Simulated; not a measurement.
Species: Db I. Configuration: [Rn] 5f14 6d3 7s2.

All-electron calculation, Dirac Kohn-Sham, revPBE, spin-unpolarised, spherical densities, finite nucleus; open shells are shared between the two j in proportion to 2j + 1; Fermi nuclear charge, rms radius 5.96 fm (estimated from 0.836 A^(1/3) + 0.57 fm). Program: a radial shooting solver on a logarithmic mesh with Libxc functionals.

Energy parts (hartree):
| part | energy |
|---|---|
| total | -39719.9258 |
| kinetic | 53125.1510 |
| electron-nucleus | -106704.7393 |
| Hartree | 14477.5812 |
| exchange-correlation | -617.9187 |

Orbitals (lengths in bohr, moments of r in powers of bohr; r(max) is where P^2 peaks):
1s1/2: occ. 2; eigenvalue (hartree) -5919.514; <1/r> 159.1; r(max) 0.006218
2s1/2: occ. 2; eigenvalue (hartree) -1166.289; <1/r> 41.68; r(max) 0.03911
2p1/2: occ. 2; eigenvalue (hartree) -1132.405; <1/r> 41.91; r(max) 0.02654
2p3/2: occ. 4; eigenvalue (hartree) -854.1703; <1/r> 26.61; r(max) 0.03734
3s1/2: occ. 2; eigenvalue (hartree) -306.3989; <1/r> 14.85; r(max) 0.1115
3p1/2: occ. 2; eigenvalue (hartree) -290.2679; <1/r> 14.82; r(max) 0.1021
3p3/2: occ. 4; eigenvalue (hartree) -223.9976; <1/r> 10.75; r(max) 0.1232
3d3/2: occ. 4; eigenvalue (hartree) -198.7303; <1/r> 10.65; r(max) 0.09370
3d5/2: occ. 6; eigenvalue (hartree) -186.5330; <1/r> 9.961; r(max) 0.09903
4s1/2: occ. 2; eigenvalue (hartree) -83.98199; <1/r> 6.357; r(max) 0.2470
4p1/2: occ. 2; eigenvalue (hartree) -76.29645; <1/r> 6.262; r(max) 0.2417
4p3/2: occ. 4; eigenvalue (hartree) -57.91830; <1/r> 4.873; r(max) 0.2809
4d3/2: occ. 4; eigenvalue (hartree) -45.87748; <1/r> 4.703; r(max) 0.2671
4d5/2: occ. 6; eigenvalue (hartree) -42.72044; <1/r> 4.459; r(max) 0.2777
4f5/2: occ. 6; eigenvalue (hartree) -26.86377; <1/r> 4.233; r(max) 0.2295
4f7/2: occ. 8; eigenvalue (hartree) -25.96223; <1/r> 4.142; r(max) 0.2340
5s1/2: occ. 2; eigenvalue (hartree) -20.10141; <1/r> 2.910; r(max) 0.4977
5p1/2: occ. 2; eigenvalue (hartree) -16.81339; <1/r> 2.802; r(max) 0.5051
5p3/2: occ. 4; eigenvalue (hartree) -11.85058; <1/r> 2.263; r(max) 0.5815
5d3/2: occ. 4; eigenvalue (hartree) -7.05219; <1/r> 2.048; r(max) 0.6089
5d5/2: occ. 6; eigenvalue (hartree) -6.32898; <1/r> 1.947; r(max) 0.6319
5f5/2: occ. 6; eigenvalue (hartree) -0.91498; <1/r> 1.485; r(max) 0.7159
5f7/2: occ. 8; eigenvalue (hartree) -0.79259; <1/r> 1.441; r(max) 0.7309
6s1/2: occ. 2; eigenvalue (hartree) -3.05281; <1/r> 1.228; r(max) 1.025
6p1/2: occ. 2; eigenvalue (hartree) -2.00837; <1/r> 1.106; r(max) 1.096
6p3/2: occ. 4; eigenvalue (hartree) -1.17710; <1/r> 0.8699; r(max) 1.310
6d3/2: occ. 1.2; eigenvalue (hartree) -0.13263; <1/r> 0.5443; r(max) 1.760
6d5/2: occ. 1.8; eigenvalue (hartree) -0.09141; <1/r> 0.4906; r(max) 1.899
7s1/2: occ. 2; eigenvalue (hartree) -0.23290; <1/r> 0.4034; r(max) 2.651

The highest occupied level is 6d5/2 at -2.487 eV. The electron density at the nucleus is 1.879e+07 e/bohr^3. The density falls to 0.001 e/bohr^3 at r = 4.91 bohr. For comparison, the ionisation energy in NIST's Atomic Spectra Database is 6.8 eV (theoretical). In exact Kohn-Sham theory the highest level is minus the ionisation energy, but local and semilocal functionals leave it too shallow, through self-interaction and a potential that decays too fast; potentials with the right tail come closer. Summed over all electrons, <r^2> = 88.04 bohr^2, which gives a Langevin (diamagnetic) susceptibility term of -69.7 x 10^-6 cm^3/mol.

Beside tabulated values, note that spin-unpolarised runs miss the spin-polarisation part of the exchange energy of open shells.

Cost: the calculation behind this needed 0.2 s (wall time) on one thread (processor not recorded).
